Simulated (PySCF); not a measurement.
Isomers of C5H9NSi, mass 111.050 u with the commonest isotopes. Method: PBE0-D3(BJ)/def2-SVP geometry optimisation, gas phase (PySCF). One conformer each, none proved a minimum here; rigid rotors.

Problem. Order these by rotational constant B, smallest first.
A. `[N:1]#[C:2][SiH:3]1[CH2:4][CH2:5][CH2:6][CH2:7]1` with C2–Si3–C4–C5 126°, Si3–C4–C5–C6 -35°, C4–C5–C6–C7 50°, C5–C6–C7–Si3 -38°
B. `Cc1ccn([SiH3])c1`
C. `[CH:1]#[C:2][C@H:3]1[CH2:4][NH:5][SiH2:6][CH2:7]1` with C2–C3–C4–N5 169°, C3–C4–N5–Si6 -29°, C4–N5–Si6–C7 7°, N5–Si6–C7–C3 18°
D. `[CH:1]#[C:2][C@H:3]1[CH2:4][CH2:5][SiH2:6][NH:7]1` with C2–C3–C4–C5 79°, C3–C4–C5–Si6 36°, C4–C5–Si6–N7 -16°, C5–Si6–N7–C3 -10°
E. `[N:1]#[C:2][C@@H:3]1[CH2:4][CH2:5][CH2:6][SiH2:7]1` with C2–C3–C4–C5 -165°, C3–C4–C5–C6 52°, C4–C5–C6–Si7 -37°, C5–C6–Si7–C3 11°
F. `[H]/[N:1]=[CH:2]\[C@H:3]1[CH:4]=[CH:5][CH2:6][SiH2:7]1` with N1–C2–C3–C4 -17°, C2–C3–C4–C5 110°, C4–C5–C6–Si7 8°, C5–C6–Si7–C3 -12°, C2–C3–Si7–C6 -109°

Solution. B (1305 MHz), C (1376 MHz), A (1462 MHz), E (1608 MHz), D (1686 MHz), F (1911 MHz).

Problem. Order these by rotational constant A, largest first.
A. `CC1=CN([SiH3])C=C1`
B. `[CH:1]#[C:2][C@H:3]1[CH2:4][NH:5][SiH2:6][CH2:7]1` with C2–C3–C4–N5 169°, C3–C4–N5–Si6 -29°, C4–N5–Si6–C7 7°, N5–Si6–C7–C3 18°
C. `[CH:1]#[C:2][C@H:3]1[CH2:4][CH2:5][SiH2:6][NH:7]1` with C2–C3–C4–C5 79°, C3–C4–C5–Si6 36°, C4–C5–Si6–N7 -16°, C5–Si6–N7–C3 -10°
D. `[N:1]#[C:2][C@@H:3]1[CH2:4][CH2:5][CH2:6][SiH2:7]1` with C2–C3–C4–C5 -165°, C3–C4–C5–C6 52°, C4–C5–C6–Si7 -37°, C5–C6–Si7–C3 11°
E. `[H]/[N:1]=[CH:2]\[C@H:3]1[CH:4]=[CH:5][CH2:6][SiH2:7]1` with N1–C2–C3–C4 -17°, C2–C3–C4–C5 110°, C4–C5–C6–Si7 8°, C5–C6–Si7–C3 -12°, C2–C3–Si7–C6 -109°

Solution. A (6076 MHz), B (5389 MHz), D (3944 MHz), C (3672 MHz), E (3340 MHz).

Problem. Order these by dipole moment, largest first.
A. `[CH:1]#[C:2][C@H:3]1[CH2:4][CH2:5][SiH2:6][NH:7]1` with C2–C3–C4–C5 79°, C3–C4–C5–Si6 36°, C4–C5–Si6–N7 -16°, C5–Si6–N7–C3 -10°
B. `[H]/[N:1]=[CH:2]\[C@H:3]1[CH:4]=[CH:5][CH2:6][SiH2:7]1` with N1–C2–C3–C4 -17°, C2–C3–C4–C5 110°, C4–C5–C6–Si7 8°, C5–C6–Si7–C3 -12°, C2–C3–Si7–C6 -109°
C. `[CH:1]#[C:2][C@H:3]1[CH2:4][NH:5][SiH2:6][CH2:7]1` with C2–C3–C4–N5 169°, C3–C4–N5–Si6 -29°, C4–N5–Si6–C7 7°, N5–Si6–C7–C3 18°
D. `[N:1]#[C:2][SiH:3]1[CH2:4][CH2:5][CH2:6][CH2:7]1` with C2–Si3–C4–C5 126°, Si3–C4–C5–C6 -35°, C4–C5–C6–C7 50°, C5–C6–C7–Si3 -38°
E. `Cc1ccn([SiH3])c1`
F. `[N:1]#[C:2][C@@H:3]1[CH2:4][CH2:5][CH2:6][SiH2:7]1` with C2–C3–C4–C5 -165°, C3–C4–C5–C6 52°, C4–C5–C6–Si7 -37°, C5–C6–Si7–C3 11°

Solution. F (4.70 D), D (4.09 D), B (2.73 D), E (1.06 D), C (0.78 D), A (0.47 D).

```
                   SMILES  point group  Ia (u·Å²)  Ib (u·Å²)  Ic (u·Å²)      κ  μa (D)  μb (D)  μc (D)
         Cc1ccn([SiH3])c1            –      83.17     387.23     461.20  -0.92    1.01    0.31    0.00
      C#C[C@H]1CC[SiH2]N1           C1     137.64     299.73     330.84  -0.85    0.38    0.21    0.18
     N#C[C@@H]1CCC[SiH2]1           C1     128.15     314.39     408.51  -0.73    4.57    0.64    0.87
[H]/N=C\[C@H]1C=CC[SiH2]1           C1     151.31     264.42     334.33  -0.56    2.49    0.40    1.05
      C#C[C@H]1CN[SiH2]C1           C1      93.78     367.30     437.88  -0.90    0.25    0.70    0.24
           N#C[SiH]1CCCC1           C1     125.82     345.62     380.89  -0.90    3.93    0.12    1.14
```

Cost: 6 timed runs behind this (PBE0-D3(BJ)/def2-SVP geometry optimisation; inputs of 16 atoms) took 85 s to 2.8 min of wall time each (median 2.1 min), on one thread of various Arm Neoverse and Intel Xeon processors. The hosts were shared with other jobs, which can slow a run.
